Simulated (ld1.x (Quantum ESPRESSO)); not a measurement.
**LDA (PZ) TM dataset for Os, scalar-relativistic all-electron reference.**

The input file (ld1.x (Quantum ESPRESSO) 7.5):

```
&input
   title='Os', zed=76., rel=1, dft='PZ', iswitch=3,
   config='[Xe] 4f14 5d6 6s2 6p0',
   nld=3, rlderiv=2.65, eminld=-9.0, emaxld=5.0, deld=0.04
 /
 &inputp
   pseudotype=2, tm=.true., lloc=1,
   nlcc=.true., rcore=0.90,
   file_pseudopw='Os.UPF', file_wfcaegen='ae.wfc', file_wfcncgen='nc.wfc', file_beta='beta', file_chi='chi'
 /
3
5S  1  0   2.00   0.00  1.50  1.50  0.0
5D  3  2   6.00   0.00  2.45  2.45  0.0
5P  2  1   6.00   0.00  1.80  1.80  0.0
 &test
   configts(1)='5s2 5p6 5d6 6s2 6p0'
 /
```

Command:

```bash
ld1.x < Os.in > Os.out
```

Output (shortened: banner, matrices, multipoles, cross overlaps and the repeated all-electron block are left out):

```
Program LD1 v.7.5
     --------------------------- All-electron run ----------------------------

     Os
     scalar relativistic calculation

     atomic number is 76.00
     dft =PZ   lsd =0 sic =0 latt =0  beta=0.20 tr2=1.0E-14
     Exchange-correlation= PZ
                           (   1   1   0   0   0   0   0)
     mesh =1275 r(mesh) =  98.91557 a.u. xmin = -7.00 dx = 0.01250
     1 Ry =  13.60569312 eV, c = 137.03599908

     n l     nl                  e(Ry)          e(Ha)          e(eV)
     1 0     1S 1( 2.00)     -5425.6585     -2712.8292    -73819.8439
     2 0     2S 1( 2.00)      -945.0211      -472.5105    -12857.6667
     2 1     2P 1( 6.00)      -823.1423      -411.5711    -11199.4213
     3 0     3S 1( 2.00)      -219.8883      -109.9441     -2991.7323
     3 1     3P 1( 6.00)      -184.1101       -92.0551     -2504.9458
     4 0     4S 1( 2.00)       -46.3545       -23.1773      -630.6852
     4 1     4P 1( 6.00)       -34.6159       -17.3080      -470.9735
     3 2     3D 1(10.00)      -144.0882       -72.0441     -1960.4198
     5 0     5S 1( 2.00)        -6.7499        -3.3749       -91.8370
     5 1     5P 1( 6.00)        -3.7523        -1.8762       -51.0529
     4 2     4D 1(10.00)       -20.0453       -10.0226      -272.7298
     4 3     4F 1(14.00)        -3.8441        -1.9221       -52.3020
     5 2     5D 1( 6.00)        -0.4750        -0.2375        -6.4629
     6 0     6S 1( 2.00)        -0.4694        -0.2347        -6.3867
     6 1     6P 1( 0.00)        -0.1027        -0.0514        -1.3980

     final scf error:  6.5E-15 reached in  31 iterations

     Etot =  -34488.044759 Ry,  -17244.022380 Ha, -469233.753403 eV

     Ekin =   38225.111354 Ry,   19112.555677 Ha,  520079.134680 eV
     Encl =  -85499.543050 Ry,  -42749.771525 Ha,-1163280.544889 eV
     Eh   =   13443.080401 Ry,    6721.540200 Ha,  182902.426558 eV
     Exc  =    -656.693464 Ry,    -328.346732 Ha,   -8934.769752 eV

     normalization and overlap integrals

     s(1S/1S) =  1.000000  <r> =   0.0177  <r2> =    0.0004  r(max) =   0.0110
     s(2S/2S) =  1.000000  <r> =   0.0749  <r2> =    0.0066  r(max) =   0.0636
     s(2P/2P) =  1.000000  <r> =   0.0673  <r2> =    0.0055  r(max) =   0.0520
     s(3S/3S) =  1.000000  <r> =   0.1940  <r2> =    0.0431  r(max) =   0.1794
     s(3P/3P) =  1.000000  <r> =   0.1947  <r2> =    0.0439  r(max) =   0.1772
     s(4S/4S) =  1.000000  <r> =   0.4320  <r2> =    0.2107  r(max) =   0.4042
     s(4P/4P) =  1.000000  <r> =   0.4597  <r2> =    0.2404  r(max) =   0.4250
     s(3D/3D) =  1.000000  <r> =   0.1763  <r2> =    0.0364  r(max) =   0.1450
     s(5S/5S) =  1.000000  <r> =   1.0049  <r2> =    1.1342  r(max) =   0.9110
     s(5P/5P) =  1.000000  <r> =   1.1689  <r2> =    1.5487  r(max) =   1.0323
     s(4D/4D) =  1.000000  <r> =   0.4893  <r2> =    0.2771  r(max) =   0.4357
     s(4F/4F) =  1.000000  <r> =   0.5565  <r2> =    0.3822  r(max) =   0.4042
     s(5D/5D) =  1.000000  <r> =   1.8171  <r2> =    3.9979  r(max) =   1.3590
     s(6S/6S) =  1.000000  <r> =   2.9631  <r2> =   10.0457  r(max) =   2.4763
     s(6P/6P) =  1.000000  <r> =   4.5272  <r2> =   24.1876  r(max) =   3.5140

     ------------------------ End of All-electron run ------------------------

     --------------------- Generating NC pseudopotential ---------------------

      Generating local pot.: lloc=1, matching radius rcloc =   1.8000

      Computing core charge for nlcc:

       r > 0.91 : true rho core
       r < 0.91 : rho core = a sin(br)/r    a=  22.41  b=   2.96

      Integrated core pseudo-charge :  10.97

      Wfc   5S  rcut= 1.483  Using Troullier-Martins method

      Wfc   5D  rcut= 2.446  Using Troullier-Martins method

     ------------------- End of pseudopotential generation -------------------

     Computing logarithmic derivative in   2.65259
     Computing logarithmic derivative in   2.65259
     Computing the partial wave expansion
     R is outside the sphere for l=    0 j= 0.00
       no projector for channel:   1
     R is outside the sphere for l=    2 j= 0.00

     ---------------------- Testing the pseudopotential ----------------------

     Os
     scalar relativistic calculation

     atomic number is 76.00   valence charge is 16.00
     dft =PZ   lsd =0 sic =0 latt =0  beta=0.20 tr2=1.0E-14
     mesh =1275 r(mesh) =  98.91557 xmin = -7.00 dx = 0.01250

     n l     nl             e AE (Ry)        e PS (Ry)    De AE-PS (Ry)
     1 0     5S   1( 2.00)       -6.74989       -6.74989        0.00000
     2 1     5P   1( 6.00)       -3.75232       -3.75232        0.00000
     3 2     5D   1( 6.00)       -0.47501       -0.47501        0.00000
     2 0     6S   1( 2.00)       -0.46942       -0.45076       -0.01865  !
     3 1     6P   1( 0.00)       -0.10275       -0.11476        0.01201  !

     eps = 2.5E-15  iter = 23

     Etot =  -34488.044759 Ry,  -17244.022380 Ha, -469233.753403 eV
     Etotps =  -203.261833 Ry,    -101.630916 Ha,   -2765.518121 eV

     Ekin =      54.577627 Ry,      27.288814 Ha,     742.566450 eV
     Encl =    -364.384061 Ry,    -182.192031 Ha,   -4957.697716 eV
     Ehrt =     148.434816 Ry,      74.217408 Ha,    2019.558553 eV
     Ecxc =     -42.649487 Ry,     -21.324743 Ha,    -580.275831 eV
     (Ecc =     -18.680362 Ry,      -9.340181 Ha,    -254.159278 eV)
     Epseu=       0.759272 Ry,       0.379636 Ha,      10.330425 eV

     ---------------------- End of pseudopotential test ----------------------
```

ld1.x takes every shell without a wave as core, so the model core holds the 6s electrons as well and exchange and correlation see them twice. This cancels in the reference configuration, but the file is broken for other ones, and its errors say nothing about a proper core correction.

Generation and configuration tests took about 2.6 s on one core of a shared server CPU.

Transferability test of the new file with ld1.x, input:

```
&input
   title='Os', zed=76., rel=1, dft='PZ', iswitch=2,
   config='[Xe] 4f14 5d6 6s2 6p0'
 /
 &test
   file_pseudo='Os.UPF', nconf=10,
   configts(1)='5s2 5p6 5d6 6s2 6p0',
   configts(2)='5s2 5p6 5d6 6s1 6p0',
   configts(3)='5s2 5p6 5d6 6s0 6p0',
   configts(4)='5s2 5p6 5d5 6s0 6p0',
   configts(5)='5s1 5p6 5d6 6s2 6p0',
   configts(6)='5s2 5p6 5d5 6s2 6p1',
   configts(7)='5s2 5p6 5d7 6s0 6p0',
   configts(8)='5s2 5p6 5d6 6s0 6p1',
   configts(9)='5s2 5p6 5d6 6s2 6p0', lsdts(9)=1,
   configts(10)='5s2 5p6 5d6 6s1 6p0', lsdts(10)=1
 /
```

```bash
ld1.x < Os.test.in > Os.test.out
```

Pseudopotential blocks of its output, shortened (energy terms left out; the distinct warnings before each block abridged to one line each):

```
     ---------------------- Testing the pseudopotential ----------------------

     n l     nl             e AE (Ry)        e PS (Ry)    De AE-PS (Ry)
     1 0     5S   1( 2.00)       -6.74989       -6.74989        0.00000
     2 1     5P   1( 6.00)       -3.75232       -3.75232        0.00000
     3 2     5D   1( 6.00)       -0.47501       -0.47501        0.00000
     2 0     6S   1( 2.00)       -0.46942       -0.45076       -0.01865  !
     3 1     6P   1( 0.00)       -0.10275       -0.11476        0.01201  !

     eps = 2.4E-15  iter = 23

     Etot =  -34488.044759 Ry,  -17244.022379 Ha, -469233.753397 eV
     Etotps =  -203.261833 Ry,    -101.630916 Ha,   -2765.518121 eV

     ---------------------- End of pseudopotential test ----------------------

          ---------------------- Testing the pseudopotential ----------------------

     n l     nl             e AE (Ry)        e PS (Ry)    De AE-PS (Ry)
     1 0     5S   1( 2.00)       -7.34644       -7.34610       -0.00034
     2 1     5P   1( 6.00)       -4.35013       -4.34934       -0.00079
     3 2     5D   1( 6.00)       -1.05857       -1.05991        0.00134
     2 0     6S   1( 1.00)       -0.99041       -0.97690       -0.01351  !
     3 1     6P   1( 0.00)       -0.53709       -0.57309        0.03600  !

     eps = 6.2E-15  iter = 21

     Etot =  -34487.319797 Ry,  -17243.659899 Ha, -469223.889795 eV
     Etotps =  -202.552993 Ry,    -101.276497 Ha,   -2755.873870 eV
     dEtot_ae =       0.724961 Ry
     dEtot_ps =       0.708839 Ry,   Delta E=       0.016122 Ry

     ---------------------- End of pseudopotential test ----------------------

          ---------------------- Testing the pseudopotential ----------------------

     n l     nl             e AE (Ry)        e PS (Ry)    De AE-PS (Ry)
     1 0     5S   1( 2.00)       -8.01879       -8.01639       -0.00239
     2 1     5P   1( 6.00)       -5.02222       -5.01904       -0.00318
     3 2     5D   1( 6.00)       -1.70723       -1.70999        0.00276
     2 0     6S   1( 0.00)       -1.55673       -1.55402       -0.00271
     3 1     6P   1( 0.00)       -1.02472       -1.09497        0.07025  !

     eps = 4.6E-15  iter = 17

     Etot =  -34486.049482 Ry,  -17243.024741 Ha, -469206.606274 eV
     Etotps =  -201.291146 Ry,    -100.645573 Ha,   -2738.705554 eV
     dEtot_ae =       1.995277 Ry
     dEtot_ps =       1.970687 Ry,   Delta E=       0.024589 Ry

     ---------------------- End of pseudopotential test ----------------------

          ---------------------- Testing the pseudopotential ----------------------

     n l     nl             e AE (Ry)        e PS (Ry)    De AE-PS (Ry)
     1 0     5S   1( 2.00)       -9.01146       -9.00562       -0.00584  !
     2 1     5P   1( 6.00)       -5.99566       -5.99042       -0.00524  !
     3 2     5D   1( 5.00)       -2.59429       -2.59639        0.00210
     2 0     6S   1( 0.00)       -2.26521       -2.26309       -0.00212
     3 1     6P   1( 0.00)       -1.63514       -1.73869        0.10355  !

     eps = 7.0E-16  iter = 17

     Etot =  -34483.906619 Ry,  -17241.953310 Ha, -469177.451141 eV
     Etotps =  -199.145289 Ry,     -99.572645 Ha,   -2709.509690 eV
     dEtot_ae =       4.138140 Ry
     dEtot_ps =       4.116544 Ry,   Delta E=       0.021596 Ry

     ---------------------- End of pseudopotential test ----------------------

          Warning: n=1, l=0 expected 0 nodes, found 1
     ---------------------- Testing the pseudopotential ----------------------

     n l     nl             e AE (Ry)        e PS (Ry)    De AE-PS (Ry)
     1 0     5S   1( 1.00)       -7.77539       -7.82364        0.04825  !
     2 1     5P   1( 6.00)       -4.72496       -4.75937        0.03441  !
     3 2     5D   1( 6.00)       -1.29709       -1.30348        0.00639  !
     2 0     6S   1( 2.00)       -1.08274       -1.06191       -0.02083  !
     3 1     6P   1( 0.00)       -0.58847       -0.63391        0.04544  !

     eps = 4.0E-15  iter = 32

     Etot =  -34480.801244 Ry,  -17240.400622 Ha, -469135.200357 eV
     Etotps =  -195.988931 Ry,     -97.994465 Ha,   -2666.565247 eV
     dEtot_ae =       7.243515 Ry
     dEtot_ps =       7.272902 Ry,   Delta E=      -0.029387 Ry

     ---------------------- End of pseudopotential test ----------------------

          ---------------------- Testing the pseudopotential ----------------------

     n l     nl             e AE (Ry)        e PS (Ry)    De AE-PS (Ry)
     1 0     5S   1( 2.00)       -7.07487       -7.05108       -0.02379  !
     2 1     5P   1( 6.00)       -4.06408       -4.04272       -0.02136  !
     3 2     5D   1( 5.00)       -0.72330       -0.70496       -0.01834  !
     2 0     6S   1( 2.00)       -0.61112       -0.57281       -0.03832  !
     3 1     6P   1( 1.00)       -0.18842       -0.19203        0.00361

     eps = 4.4E-15  iter = 26

     Etot =  -34487.592878 Ry,  -17243.796439 Ha, -469227.605242 eV
     Etotps =  -202.826145 Ry,    -101.413073 Ha,   -2759.590292 eV
     dEtot_ae =       0.451881 Ry
     dEtot_ps =       0.435687 Ry,   Delta E=       0.016194 Ry

     ---------------------- End of pseudopotential test ----------------------

          ---------------------- Testing the pseudopotential ----------------------

     n l     nl             e AE (Ry)        e PS (Ry)    De AE-PS (Ry)
     1 0     5S   1( 2.00)       -7.14639       -7.14469       -0.00170
     2 1     5P   1( 6.00)       -4.16211       -4.15888       -0.00323
     3 2     5D   1( 7.00)       -0.92113       -0.92210        0.00097
     2 0     6S   1( 0.00)       -0.91956       -0.91318       -0.00638  !
     3 1     6P   1( 0.00)       -0.49165       -0.53097        0.03932  !

     eps = 3.5E-15  iter = 21

     Etot =  -34487.354076 Ry,  -17243.677038 Ha, -469224.356181 eV
     Etotps =  -202.597972 Ry,    -101.298986 Ha,   -2756.485833 eV
     dEtot_ae =       0.690683 Ry
     dEtot_ps =       0.663861 Ry,   Delta E=       0.026822 Ry

     ---------------------- End of pseudopotential test ----------------------

          ---------------------- Testing the pseudopotential ----------------------

     n l     nl             e AE (Ry)        e PS (Ry)    De AE-PS (Ry)
     1 0     5S   1( 2.00)       -7.46330       -7.42838       -0.03492  !
     2 1     5P   1( 6.00)       -4.46639       -4.43341       -0.03298  !
     3 2     5D   1( 6.00)       -1.16294       -1.13947       -0.02347  !
     2 0     6S   1( 0.00)       -1.06617       -1.03431       -0.03187  !
     3 1     6P   1( 1.00)       -0.59974       -0.61873        0.01899  !

     eps = 7.6E-15  iter = 18

     Etot =  -34486.860652 Ry,  -17243.430326 Ha, -469217.642804 eV
     Etotps =  -202.143336 Ry,    -101.071668 Ha,   -2750.300198 eV
     dEtot_ae =       1.184107 Ry
     dEtot_ps =       1.118497 Ry,   Delta E=       0.065610 Ry

     ---------------------- End of pseudopotential test ----------------------

          ---------------------- Testing the pseudopotential ----------------------

     n l     nl             e AE (Ry)        e PS (Ry)    De AE-PS (Ry)
     1 0     5S   1( 1.00)       -6.78984       -6.78768       -0.00216
     2 1     5P   1( 3.00)       -3.80510       -3.80209       -0.00301
     3 2     5D   1( 5.00)       -0.53453       -0.53222       -0.00231
     2 0     6S   1( 1.00)       -0.50314       -0.47922       -0.02392  !
     3 1     6P   1( 0.00)       -0.11608       -0.12690        0.01081  !
     1 0     5S   2( 1.00)       -6.67439       -6.67152       -0.00287
     2 1     5P   2( 3.00)       -3.66315       -3.66188       -0.00127
     3 2     5D   2( 1.00)       -0.38494       -0.38598        0.00104
     2 0     6S   2( 1.00)       -0.42209       -0.41083       -0.01127  !
     3 1     6P   2( 0.00)       -0.08662       -0.09913        0.01251  !

     eps = 5.0E-15  iter = 24

     Etot =  -34488.193224 Ry,  -17244.096612 Ha, -469235.773366 eV
     Etotps =  -203.407541 Ry,    -101.703771 Ha,   -2767.500584 eV
     dEtot_ae =      -0.148465 Ry
     dEtot_ps =      -0.145708 Ry,   Delta E=      -0.002757 Ry

     ---------------------- End of pseudopotential test ----------------------

          ---------------------- Testing the pseudopotential ----------------------

     n l     nl             e AE (Ry)        e PS (Ry)    De AE-PS (Ry)
     1 0     5S   1( 1.00)       -7.38479       -7.38278       -0.00201
     2 1     5P   1( 3.00)       -4.40234       -4.39891       -0.00343
     3 2     5D   1( 5.00)       -1.12538       -1.12311       -0.00227
     2 0     6S   1( 1.00)       -1.04307       -1.02014       -0.02293  !
     3 1     6P   1( 0.00)       -0.57001       -0.60038        0.03037  !
     1 0     5S   2( 1.00)       -7.26275       -7.26047       -0.00228
     2 1     5P   2( 3.00)       -4.24994       -4.24943       -0.00051
     3 2     5D   2( 1.00)       -0.93907       -0.94875        0.00967  !
     2 0     6S   2( 0.00)       -0.89085       -0.90341        0.01256  !
     3 1     6P   2( 0.00)       -0.47168       -0.52659        0.05491  !

     eps = 8.6E-15  iter = 22

     Etot =  -34487.537766 Ry,  -17243.768883 Ha, -469226.855406 eV
     Etotps =  -202.754273 Ry,    -101.377136 Ha,   -2758.612417 eV
     dEtot_ae =       0.506993 Ry
     dEtot_ps =       0.507560 Ry,   Delta E=      -0.000567 Ry

     ---------------------- End of pseudopotential test ----------------------
```
